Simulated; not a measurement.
All-electron atom: the francium ion Fr2+ in [Hg] 6p5 (the NIST ground configuration). Method: scalar-relativistic Kohn-Sham, HCTH/407, spin-polarised, spherical densities, finite nucleus; open shells are filled with parallel spins first (spin-orbit coupling, left out, can overturn this in heavy ions); Fermi nuclear charge, rms radius 5.6951 fm; computed with a radial shooting solver on a logarithmic mesh with Libxc functionals.

Local quantities along the radius. ELF = 1/(1 + alpha^2) is the electron localisation function; alpha = (tau - tau_W)/tau_unif compares the Pauli kinetic energy density with that of the uniform gas (summed over spins); s = |grad rho|/(2 (3 pi^2)^(1/3) rho^(4/3)) is the reduced gradient; -r V(r) is the screened charge that the Kohn-Sham potential of spin up presents (atomic units); r v_xc is r times the local exchange-correlation potential of spin up (hartree bohr). tau is taken from the large components.

| r (bohr) | ELF | alpha | s | -r V(r) | r v_xc |
|---|---|---|---|---|---|
| 0.00109 | 0.999 | 0.02254 | 0.8843 | 86.36 | -0.1164 |
| 0.001501 | 0.999 | 0.02602 | 0.7712 | 86.11 | -0.1501 |
| 0.00205 | 0.999 | 0.03144 | 0.6955 | 85.78 | -0.1928 |
| 0.002823 | 0.998 | 0.04074 | 0.6483 | 85.33 | -0.2456 |
| 0.003888 | 0.997 | 0.05750 | 0.6291 | 84.70 | -0.3065 |
| 0.005312 | 0.992 | 0.08943 | 0.6363 | 83.89 | -0.3710 |
| 0.007315 | 0.975 | 0.1609 | 0.6696 | 82.79 | -0.4365 |
| 0.009994 | 0.902 | 0.3289 | 0.7180 | 81.38 | -0.4887 |
| 0.01376 | 0.645 | 0.7416 | 0.7335 | 79.50 | -0.5159 |
| 0.0188 | 0.362 | 1.326 | 0.5930 | 77.15 | -0.5431 |
| 0.02589 | 0.404 | 1.215 | 0.3389 | 74.18 | -0.6622 |
| 0.03566 | 0.669 | 0.7026 | 0.2926 | 70.47 | -0.8058 |
| 0.04871 | 0.728 | 0.6109 | 0.4073 | 66.05 | -0.9275 |
| 0.06709 | 0.459 | 1.085 | 0.4646 | 60.66 | -0.9611 |
| 0.09165 | 0.396 | 1.236 | 0.2448 | 54.62 | -1.067 |
| 0.1262 | 0.689 | 0.6719 | 0.2701 | 47.69 | -1.257 |
| 0.1738 | 0.533 | 0.9351 | 0.4699 | 40.26 | -1.286 |
| 0.2375 | 0.330 | 1.426 | 0.2209 | 32.78 | -1.305 |
| 0.327 | 0.700 | 0.6540 | 0.2458 | 25.32 | -1.550 |
| 0.4467 | 0.565 | 0.8777 | 0.5201 | 18.93 | -1.497 |
| 0.6152 | 0.335 | 1.408 | 0.4120 | 13.61 | -1.289 |
| 0.8472 | 0.661 | 0.7166 | 0.4167 | 9.584 | -1.403 |
| 1.157 | 0.468 | 1.066 | 0.6559 | 6.579 | -1.228 |
| 1.594 | 0.422 | 1.170 | 0.6103 | 4.628 | -1.116 |
| 2.178 | 0.714 | 0.6333 | 0.8349 | 3.573 | -1.088 |
| 2.999 | 0.577 | 0.8568 | 1.778 | 2.753 | -0.6694 |
| 4.097 | 0.125 | 2.651 | 4.500 | 2.645 | -0.6381 |
| 5.642 | 0.002 | 20.62 | 18.78 | 2.163 | -0.1628 |

On this mesh the ELF has minima near r = 0.022, 0.079, 0.24, 0.62, 1.4 bohr, which separate the shells, and maxima near 0.042 (0.74), 0.15 (0.69), 0.33 (0.70), 0.85 (0.66), 2.2 (0.71).

Run time: the run behind this took 0.37 s on one thread (processor not recorded).
